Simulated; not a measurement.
Program: an electronic-structure code. Geometries: PBE0-D4/def2-TZVP. ΔE: electronic, gas phase. CBS: MP2 limit from def2 TZ/QZ plus the TZ coupled-cluster correction, frozen cores. For Se outer-core shells are correlated without core-valence functions, which leaves a few kJ/mol of doubt a bond. Scalar relativity is left out up to krypton. One conformer a species, not always the lowest.

`CN(C)B(F)F` + `C[SeH]` → `C[Se]B(F)F` + `CNC`  (ligand exchange at a B–N bond)

```tsv
species	CCSD(T)/CBS(def2) energy (Eh)
`CN(C)B(F)F`	-358.96075
`C[SeH]`	-2441.15625
`C[Se]B(F)F`	-2665.08866
`CNC`	-135.00321
```

Question: Work out ΔE.

Answer: ΔE = (-2665.08866) + (-135.00321) − (-358.96075) − (-2441.15625) = 0.02513 Eh = +0.68 eV.

Largest T1 diagnostic among the species: 0.011.

From r2SCAN to r2SCAN0 (25 % exact exchange), in def2-TZVPP and without D4, ΔE moves by +0.04 eV. Leaving LDA and LC-ωPBE aside and taking each functional with its dispersion term where it has one, the values, not all of them listed here, spread over 0.19 eV, from revPBE-D4 to CAM-B3LYP-D4. LDA lies +0.15 eV from PBE without D4.

Wall times of runs on species here (6 to 12 atoms): revPBE-D4/def2-TZVPP single point (4 runs), 1.3 to 2.3 s each; PBE0-D4/def2-TZVP vibrational analysis (4 runs), 43 s to 3.2 min each. They ran on 2 to 4 threads of Arm Neoverse V1 (where recorded). Some hosts were shared with other jobs. The program was a development build.
